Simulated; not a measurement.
Results of a calculation; reference values are marked as such.
The platinum ion Pt4+, configuration [Xe] 4f14 5d6 (the NIST ground configuration). Level of theory: scalar-relativistic Kohn-Sham, revPBE, spin-polarised, spherical densities, finite nucleus; open shells are filled with parallel spins first (spin-orbit coupling, left out, can overturn this in heavy ions); Fermi nuclear charge, rms radius 5.427 fm (a radial shooting solver on a logarithmic mesh with Libxc functionals).

Unscreened Slater integrals over Kohn-Sham orbitals (cm^-1). They are taken over the spin-up orbitals. Empty in this configuration: 6s.

integral    value
F0(5d,5d)  138960
F2(5d,5d)   73590
F4(5d,5d)   49266
F0(5d,5p)  155510
F2(5d,5p)   78713
G1(5d,5p)   95266
G3(5d,5p)   59366
F0(5d,4f)  177610
F2(5d,4f)   43118
F4(5d,4f)   20348
G1(5d,4f)   14401
G3(5d,4f)   13582
G5(5d,4f)   10872
F0(5d,6s)  103860
G2(5d,6s)   24468
F0(5p,5p)  181630
F2(5p,5p)   98340
F0(5p,4f)  223080
F2(5p,4f)   69825
G2(5p,4f)   27076
G4(5p,4f)   22796
F0(5p,6s)  109140
G1(5p,6s)  9886.8
F0(4f,4f)  389470
F2(4f,4f)  192620
F4(4f,4f)  122470
F6(4f,4f)   88589
F0(4f,6s)  117610
G3(4f,6s)  4264.0
F0(6s,6s)   89758

Derived for the open shells (J is the average intra-shell exchange parameter used in DFT+U). 5d: Racah B = F2/49 - 5 F4/441 = 943.3 cm^-1, C = 35 F4/441 = 3910 cm^-1, C/B = 4.15, F4/F2 = 0.669, J = (F2 + F4)/14 = 8775 cm^-1.

Time and hardware: the run behind this took 0.39 s (wall time) on one thread (processor not recorded).
